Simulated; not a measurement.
Results of a calculation; reference values are marked as such.
Polarisability of neutral mercury, [Hg], at imaginary frequency. Code: a radial shooting solver on a logarithmic mesh with Libxc functionals. Model: non-relativistic Kohn-Sham, LDA (Slater exchange, VWN5 correlation), spin-polarised, spherical densities, point nucleus; relativity is left out, which matters for an element this heavy. Response by self-consistent Sternheimer equations with the Hartree and adiabatic LDA kernel.

| w (hartree) | alpha1(iw) (bohr^3) | alpha2(iw) (bohr^5) |
|---|---|---|
| 0.00266 | 55.25 | 560.1 |
| 0.0143 | 54.98 | 558.6 |
| 0.0360 | 53.52 | 550.5 |
| 0.0697 | 49.34 | 525.9 |
| 0.118 | 41.55 | 473.1 |
| 0.186 | 31.58 | 388.1 |
| 0.280 | 22.28 | 285.1 |
| 0.413 | 15.23 | 188.5 |
| 0.605 | 10.30 | 114.3 |
| 0.892 | 6.856 | 64.80 |
| 1.35 | 4.345 | 34.40 |
| 2.12 | 2.484 | 16.72 |
| 3.59 | 1.189 | 6.976 |
| 6.94 | 0.4362 | 2.178 |
| 17.5 | 0.1049 | 0.3828 |

Static values: alpha1 = 55.26 bohr^3 (8.189 angstrom^3; uncoupled 109.5), alpha2 = 560.1 bohr^5, alpha3 = 10390 bohr^7. C6 = 553.7, C8 = 30620, triple-dipole C9 = 20790 atomic units. One-pole (London) frequency 4 C6 / (3 alpha1^2) = 0.242 hartree, against 0.205 for minus the highest occupied eigenvalue. The dipole shielding factor is 1.000, as the force sum rule N/Z = 1.000 demands. Recommended static value: 33.91 bohr^3 (Schwerdtfeger and Nagle, 2023 table).

The calculation behind this needed 5.5 s of wall time on one thread (processor not recorded).
